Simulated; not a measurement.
One elementary step

Start structure (CH₄Cl₂Zn, closed shell), relaxed at PBE0-D4/def2-TZVP:

```xyz
8
angstrom
Zn -1.2764 -0.6155 -1.3871
Cl -0.9275 -2.6402 -1.0119
Cl -1.7395 1.3579 -1.8863
H 0.7098 -0.7091 0.7656
C 0.7840 0.3761 0.8520
H -0.1822 0.8048 1.1210
H 1.5046 0.6144 1.6341
H 1.1272 0.8115 -0.0874
```

The step: ZnCl₂ + CH₄ → CH₃ClZn ([CH3][Zn][Cl]) + HCl; bonds formed: Zn1–C5, Cl2–H4; bonds broken: Zn1–Cl2, H4–C5. Basis: def2-TZVPP and def2-QZVPP; cores frozen in the correlated methods. The 3s and 3p shells of Cu and Zn are frozen; filled d shells are correlated. Extrapolation: Hartree–Fock as exp(−7.88 √X), correlation as X^−2.97. Energies below are by CCSD(T) at an estimated basis limit (MP2 extrapolated from triple and quadruple zeta, plus CCSD(T) − MP2 in triple zeta).

Question: What are the electronic barrier and the energy of the step, from the start structure to the end structure? (To be estimated.)

Answer: Computed: Barrier 204.2 kJ/mol; step energy 136.7 kJ/mol (uphill); reverse barrier, their difference, 67.5 kJ/mol. Barrier and step energy count from the start structure, the reverse barrier from the end structure.

The saddle point: One imaginary mode of 979i cm⁻¹.
```json
{"pair": "Zn1–C5", "start (Å)": "3.20", "saddle (Å)": "2.05", "end (Å)": "1.93"}
{"pair": "Cl2–H4", "start (Å)": "3.09", "saddle (Å)": "1.52", "end (Å)": "1.28"}
{"pair": "Zn1–Cl2", "start (Å)": "2.09", "saddle (Å)": "2.47", "end (Å)": "3.02"}
{"pair": "H4–C5", "start (Å)": "1.09", "saddle (Å)": "1.55", "end (Å)": "3.36"}
```

Zero-point energy (harmonic, PBE0-D4): ZPE is 125.6 kJ/mol at the start and 112.6 kJ/mol at the saddle, so the barrier goes from 204.2 to 191.2 kJ/mol.

T1 diagnostic: at most 0.013.

Labels in which every atom is bracketed show which atoms are joined, not bond orders.

For scale, one of the runs: CCSD(T)/def2-TZVPP, 235 basis functions, launched by `dft run in.yaml --threads 8 --pin off --events-out ev --progress --plain --max-ram 19148MiB`. The run took 82 s on 8 CPU threads of an Intel Xeon (shared host), with 4 GiB of host memory at its peak.
